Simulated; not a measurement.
Values are calculated unless marked as measured or tabulated.
Initial-state core-level shifts of the hassium ion Hs3+ when its valence configuration changes from [Rn] 5f14 6d4 7s1. Level of theory: Dirac Kohn-Sham, PBE, spin-unpolarised, spherical densities, finite nucleus; open shells fill j = l - 1/2 first; Fermi nuclear charge, rms radius 5.97 fm (estimated from 0.836 A^(1/3) + 0.57 fm) (a radial shooting solver on a logarithmic mesh with Libxc functionals). Shifts are changes of the shell-averaged eigenvalues in eV (positive: less bound); the change of the density at the nucleus, which sets a Mossbauer isomer shift, is in e/bohr^3, on a base of 2.46e+07.

valence,2s,2p,3p,5s,density at nucleus
5f14 6d2 7s1 7p2,-7.606,-7.605,-7.505,-7.391,+818
5f13.5 6d4 7s1 7p0.5,-5.788,-5.781,-6.125,-5.811,+502
5f14 6d4 7p1,-1.029,-1.027,-1.037,-1.040,-1204
5f14 6d3 7p2,-4.782,-4.780,-4.745,-4.696,-867
5f13 6d3 7s1 7p2,-15.580,-15.564,-16.212,-15.473,+1473
5f14 6d3 7s1 7p1,-3.773,-3.773,-3.727,-3.676,+389
5f12 6d6 7s1,-16.835,-16.808,-18.277,-16.926,+1331
5f13.5 6d4 7p1.5,-6.800,-6.791,-7.147,-6.835,-754
5f14 6d3 7s2,-2.749,-2.750,-2.695,-2.642,+1617

Timing: 10 timed runs behind this took 0.22 to 0.24 s of wall time each (median 0.23 s), on one thread (processor not recorded).
